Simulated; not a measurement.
Mean bond length (Å) of eight silicon and germanium compounds: PBE-D3(BJ) beside B3LYP-D3(BJ), computed with an electronic-structure code for isolated molecules in the bases named; differences from unrounded values. The eight are the first of their class met in an unordered collection, after screening for sound electronic states; none was chosen by its value. Each level has its own optimised geometry.

```csv
molecule,basis,B3LYP-D3(BJ),PBE-D3(BJ),difference
"C₄H₁₁NSi, SMILES C[SiH2]N=C(C)C",def2-SVP,1.303,1.310,0.007
"C5H8Si, SMILES C#CC(=C)[SiH2]C",def2-SVP,1.333,1.341,0.008
"Se(Cl)(GeH3) (ClGeH₃Se), SMILES Cl[Se][GeH3]",def2-SVP,1.847,1.852,0.005
"Si(H)2(Br)(Et) (C₂H₇BrSi), SMILES CC[SiH2]Br",def2-SVP,1.416,1.423,0.007
"C3H5FOSi, SMILES C1=C([SiH2]F)CO1",def2-SVP,1.405,1.413,0.009
"C₂H₁₂OSi₃, SMILES [SiH2]([SiH3])O[C@H]([SiH3])C",def2-SVP,1.486,1.496,0.010
"Ge(F)(Cl)2(OH) (Cl₂FGeHO), SMILES [OH][Ge]([F])([Cl])[Cl]",def2-SVP,1.743,1.753,0.010
"Si(F)2(Br)(OH) (BrF2HOSi), SMILES F[Si](Br)(O)F",def2-SVP,1.600,1.610,0.010
```

PBE-D3(BJ) lies below B3LYP-D3(BJ) in 0 and above it in 8 of the eight; the mean signed difference is 0.008 and the largest 0.010 Å.
